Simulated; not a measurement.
Reactions of C2H6O2Sn (`CC(=O)[O][SnH3]`).

Computed with an electronic-structure code on PBE0-D4/def2-TZVP structures; ΔE is electronic, products minus reactants. CBS: MP2 limit from def2 TZ/QZ plus the TZ coupled-cluster correction, frozen cores. DFT in def2-TZVPP. def2 core potentials past Kr. For Ge, Sn outer-core shells are correlated without core-valence functions, which leaves a few kJ/mol of doubt a bond. Scalar relativity is left out up to krypton. One conformer a species, not always the lowest. Close contacts that the SMILES don't draw, and that count in the energies: Sn···O 2.65 Å in `CC(=O)[O][SnH3]`.

```csv
reaction,PBE0-D4 (eV),HF/CBS(def2) (eV),r2SCAN-D4 (eV),CCSD(T)/CBS(def2) (eV)
`CC(=O)[O][SnH3]` + `O[SiH2][SiH2][GeH3]` → `O[SiH2][SiH2][SnH3]` + `CC(=O)[O][GeH3]`,0.00,-0.04,0.03,0.03
`CC(=O)[O][SnH3]` + `[SiH3]C1=CO1` → `[SnH3][C]1=CO1` + `CC(=O)O[SiH3]`,-0.09,-0.30,-0.08,-0.14
`CC(=O)[O][SnH3]` + `F[C](F)(F)[GeH3]` → `F[C](F)(F)[SnH3]` + `CC(=O)[O][GeH3]`,0.18,0.14,0.21,0.23
`CC(=O)[O][SnH3]` + `CNC` → `CC(=O)N(C)C` + `[OH][SnH3]`,0.14,0.31,0.17,0.18
```

Largest T1 diagnostic: 0.026, for `[SnH3][C]1=CO1`, so its coupled-cluster energy is less sure.

Wall-clock times of runs on species here: CCSD(T)/def2-TZVPP single point (12 runs), 9 s to 5 min each. They ran on 2 to 4 threads of various AMD EPYC, Arm Neoverse and Intel Xeon processors (where recorded), plus one NVIDIA H100 GPU for one of the runs. Some shared hosts and GPUs; development build.
